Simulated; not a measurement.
Z-matrix (Å, degrees):
```
C
O 1 1.444
H 1 1.091 2 109.3
H 1 1.089 2 107.2 3 120.8
H 1 1.084 2 107.1 3 -120.1
C 2 1.444 1 110.8 3 -63.3
B 2 1.619 1 116.4 3 72.8
H 6 1.091 2 109.3 1 63.5
H 6 1.089 2 107.2 1 -57.2
H 6 1.084 2 107.1 1 -176.4
Cl 7 1.813 2 105.7 1 53.7
Cl 7 1.826 2 105.4 1 -66.7
Cl 7 1.813 2 105.7 1 172.9
```

Charge 0, multiplicity 1.

Q: List the r2SCAN/def2-TZVPP orbital energies in eV. (An estimate is asked.)

A: the program gave: Occupied: -2752.79, -2752.79, -2752.79, -519.18, -275.52, -275.52, -254.20, -254.20, -254.20, -192.75, -192.75, -192.74, -192.60, -192.60, -192.59, -192.59, -192.59, -192.58, -183.78, -30.03, -22.03, -20.94, -20.72, -20.18, -18.64, -15.13, -14.04, -13.83, -12.36, -11.49, -11.10, -10.98, -10.47, -10.28, -8.89, -8.25, -7.99, -7.99, -7.43, -7.38, -6.95. Lowest empty: 0.03, 0.68, 1.33, 1.45, 1.90, 2.04, 2.22, 2.45.
